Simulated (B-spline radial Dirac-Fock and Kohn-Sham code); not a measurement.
X-ray scattering factor of U⁶⁵⁺

System: uranium as U⁶⁵⁺, [Ar] 3d9.

The computed values come from a radial B-spline solver: configuration-average Dirac-Fock orbitals. f₀ is the Fourier transform of the spherical electron density, S the Waller-Hartree incoherent function, and s = sin θ/λ.

```tsv
s (Å⁻¹)	f₀	S
0	27.000	0.000
0.1	26.970	0.026
0.12	26.957	0.037
0.14	26.941	0.050
0.18	26.903	0.083
0.22	26.855	0.124
0.26	26.798	0.173
0.32	26.694	0.261
0.4	26.524	0.406
0.48	26.318	0.580
0.59	25.979	0.867
0.72	25.499	1.270
0.89	24.752	1.891
1.08	23.780	2.690
1.32	22.385	3.816
1.62	20.465	5.333
1.98	18.058	7.191
2.42	15.201	9.364
2.96	12.134	11.732
3.62	9.295	14.131
4.43	7.101	16.450
5.42	5.687	18.612
6.63	4.750	20.572
```

f₀ starts at the number of electrons, 27, and has fallen to half at s ≈ 2.72 Å⁻¹. The sum of ⟨r²⟩ over the electrons is 0.4084 bohr².
